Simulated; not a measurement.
Start from `O=C=NB(F)Cl` and change one atom or group to get `O=C=NB(Cl)Cl`.

PBE0-D4/def2-TZVP geometries, multiplicity 1. Each molecule was computed in one conformer, which needn't be the lowest.

| property | `O=C=NB(F)Cl` |
| --- | --- |
| HOMO–LUMO gap (ωB97M-V/def2-TZVPP) / eV | 12.47 |
| HOMO–LUMO gap (B3LYP/def2-TZVPP) / eV | 7.54 |
| HOMO energy (B3LYP/def2-TZVPP) / eV | -9.08 |
| HOMO energy (ωB97M-V/def2-TZVPP) / eV | -11.59 |
| LUMO energy (PBE/def2-TZVPP) / eV | -2.26 |
| HOMO energy (PBE0/def2-TZVPP) / eV | -9.35 |

Task: Give the same properties after the change, and the shifts. (An estimate is asked.)

Result: The calculation gave: 
| property | `O=C=NB(Cl)Cl` | shift |
| --- | --- | --- |
| HOMO–LUMO gap (ωB97M-V/def2-TZVPP) / eV | 11.60 | -0.87 |
| HOMO–LUMO gap (B3LYP/def2-TZVPP) / eV | 6.76 | -0.78 |
| HOMO energy (B3LYP/def2-TZVPP) / eV | -8.79 | 0.29 |
| HOMO energy (ωB97M-V/def2-TZVPP) / eV | -11.32 | 0.27 |
| LUMO energy (PBE/def2-TZVPP) / eV | -2.74 | -0.48 |
| HOMO energy (PBE0/def2-TZVPP) / eV | -9.08 | 0.27 |

With PBE0 the HOMO rises by 0.27 eV and the LUMO falls by 0.55 eV, so the gap narrows by about 0.82 eV. PBE moves the HOMO by 0.25 eV and ωB97M-V by 0.27 eV.

B3LYP here is the variant with VWN-RPA as its local correlation; programs differ in this.

Positive LUMOs are unbound, so they and the gaps depend on the basis.

Wall-clock times of runs on species here (6 atoms): PBE0-D4/def2-TZVPP single point (2 runs), 1.9 to 4.7 s each; B97M-V/def2-TZVPP single point (2 runs), 5.5 to 16 s each; PBE0-D4/def2-TZVP relaxation (2 runs), 45 to 94 s each; PBE0-D4/def2-TZVP vibrational analysis (2 runs), 69 s to 3.2 min each. They ran on 2 to 4 threads of Arm Neoverse V2 (where recorded). Some hosts were shared, so the times are rough. The program was a development build.
